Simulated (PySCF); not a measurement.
Field gradients from PBE0/pcSseg-1 densities (PySCF, non-relativistic) at GFN2-xTB geometries, isolated species, one conformer each; χzz is the principal value of largest magnitude, with Q(35Cl) = −0.0817 b, Q(33S) = −0.0678 b, Q(17O) = −0.0256 b. GFN2-xTB bond lengths can be off by several hundredths of an ångström, more for odd bonds, and the gradients follow them. The small basis limits the accuracy of the gradients.

Task: These 35Cl couplings (χzz in MHz, η) are listed in rising order: (-76.41, 0.01); (-68.33, 0.10); (-39.39, 0.03). Assign them to: the silicon-bound chlorine of `C[C@@H]1C[Si@@H](Cl)S[SiH2]1`; the vinyl chlorine of `CS[SiH2]/C(Cl)=C/[SiH3]`; the alkyl chlorine of `CC(=O)[Si]([SiH3])([SiH3])CCl`.

Result: -76.41 MHz, η 0.01: the alkyl chlorine of `CC(=O)[Si]([SiH3])([SiH3])CCl`; -68.33 MHz, η 0.10: the vinyl chlorine of `CS[SiH2]/C(Cl)=C/[SiH3]`; -39.39 MHz, η 0.03: the silicon-bound chlorine of `C[C@@H]1C[Si@@H](Cl)S[SiH2]1`.

Task: These 33S couplings (χzz in MHz, η) are listed in rising order: (23.87, 0.82); (25.60, 0.70); (34.76, 0.76); (36.55, 0.82). Assign them to: the sulfur bonded to C and Si of `CS[Si@@H](Cl)/C=C/[SiH3]`; the sulfur bonded to C and Si of `Cl[SiH2]SC1C[SiH2]C1`; the sulfur bonded to 2 Si of `C[C@@H]1C[Si@@H](Cl)S[SiH2]1`; the sulfur bonded to 2 Si of `C=C(C)[Si@H](Cl)S[SiH3]`.

Result: 23.87 MHz, η 0.82: the sulfur bonded to 2 Si of `C[C@@H]1C[Si@@H](Cl)S[SiH2]1`; 25.60 MHz, η 0.70: the sulfur bonded to 2 Si of `C=C(C)[Si@H](Cl)S[SiH3]`; 34.76 MHz, η 0.76: the sulfur bonded to C and Si of `Cl[SiH2]SC1C[SiH2]C1`; 36.55 MHz, η 0.82: the sulfur bonded to C and Si of `CS[Si@@H](Cl)/C=C/[SiH3]`.

Task: These 17O couplings (χzz in MHz, η) are listed in rising order: (-7.204, 0.66); (10.11, 0.13); (12.00, 0.55). Assign them to: the carbonyl oxygen of `C#CC(=C)NC(=O)[SiH3]`; the carbonyl oxygen of `CC(=O)[Si]([SiH3])([SiH3])CCl`; O10 (silanol oxygen) in `[O:1]=[CH:2][N:3]1[SiH2:4][NH:5][SiH2:6][CH2:7][NH:8][Si@@H:9]1[OH:10]`.

Result: -7.204 MHz, η 0.66: O10 (silanol oxygen) in `[O:1]=[CH:2][N:3]1[SiH2:4][NH:5][SiH2:6][CH2:7][NH:8][Si@@H:9]1[OH:10]`; 10.11 MHz, η 0.13: the carbonyl oxygen of `C#CC(=C)NC(=O)[SiH3]`; 12.00 MHz, η 0.55: the carbonyl oxygen of `CC(=O)[Si]([SiH3])([SiH3])CCl`.

All sites together:

```tsv
nucleus	site	Vzz (au)	η	χzz (MHz)
35Cl	the silicon-bound chlorine of C[C@@H]1C[Si@@H](Cl)S[SiH2]1	2.052	0.03	-39.39
35Cl	the vinyl chlorine of CS[SiH2]/C(Cl)=C/[SiH3]	3.559	0.10	-68.33
35Cl	the alkyl chlorine of CC(=O)[Si]([SiH3])([SiH3])CCl	3.980	0.01	-76.41
33S	the sulfur bonded to C and Si of CS[Si@@H](Cl)/C=C/[SiH3]	-2.294	0.82	36.55
33S	the sulfur bonded to C and Si of Cl[SiH2]SC1C[SiH2]C1	-2.182	0.76	34.76
33S	the sulfur bonded to 2 Si of C[C@@H]1C[Si@@H](Cl)S[SiH2]1	-1.499	0.82	23.87
33S	the sulfur bonded to 2 Si of C=C(C)[Si@H](Cl)S[SiH3]	-1.607	0.70	25.60
17O	the carbonyl oxygen of C#CC(=C)NC(=O)[SiH3]	-1.680	0.13	10.11
17O	the carbonyl oxygen of CC(=O)[Si]([SiH3])([SiH3])CCl	-1.996	0.55	12.00
17O	O10 (silanol oxygen) in [O:1]=[CH:2][N:3]1[SiH2:4][NH:5][SiH2:6][CH2:7][NH:8][Si@@H:9]1[OH:10]	1.198	0.66	-7.204
```

Cost: 8 timed runs behind this (PBE0/pcSseg-1 NMR shielding; inputs of 15 to 21 atoms) took 31 s to 2.3 min of wall time each (median 48 s), on one thread of Arm Neoverse N1 or Arm Neoverse V2. The hosts were shared with other jobs.
